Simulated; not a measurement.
`O[CH2][Ga]([OH])[F]` + `[SiH3][O][ZnH]` → `[OH][Ga]([F])[O][SiH3]` + `O[CH2][ZnH]`  (redistribution)

Program: an electronic-structure code. Geometries: PBE0-D4/def2-TZVP. ΔE: electronic, gas phase. CCSD(T)/CBS is the MP2 limit (def2-TZVPP, def2-QZVPP) plus CCSD(T) − MP2 in def2-TZVPP, frozen cores. DFT in def2-TZVPP. B3LYP here is the variant with VWN-RPA as its local correlation; programs differ in this. For Ga outer-core shells are correlated without core-valence functions, which leaves a few kJ/mol of doubt a bond. Scalar relativity is left out up to krypton. Each species was taken in one conformer, which may not be the lowest.

Is it downhill or uphill in electronic energy at CCSD(T)/CBS, and by how much? (Estimate.)

Computed: Uphill: ΔE = +9.0 kcal/mol.

What do these levels give: PBE-D4, r2SCAN-D4, ωB97X-V, ωB97M-V, B2PLYP, PBE, r2SCAN, B3LYP, CCSD/def2-TZVPP, CCSD(T)/def2-TZVPP, HF/def2-QZVPP, MP2/def2-QZVPP? (Best estimate.)

The program gave: PBE-D4 8.7, r2SCAN-D4 8.8, ωB97X-V 8.2, ωB97M-V 8.4, B2PLYP 8.1, PBE 8.8, r2SCAN 8.8, B3LYP 8.5, CCSD/def2-TZVPP 7.3, CCSD(T)/def2-TZVPP 7.3, HF/def2-QZVPP 7.1, MP2/def2-QZVPP 8.3 kcal/mol.

Largest T1 diagnostic among the species: 0.016.

Wall-clock times of runs on species here (7 to 9 atoms): PBE-D4/def2-TZVPP single point (4 runs), 1.1 to 2.6 s each on 2 to 4 threads; CCSD(T)/def2-TZVPP single point (2 runs), 1.9 to 2.6 min each on 4 threads. They ran on various Arm Neoverse and Intel Xeon processors (where recorded). Some hosts were shared with other jobs. The program was a development build.
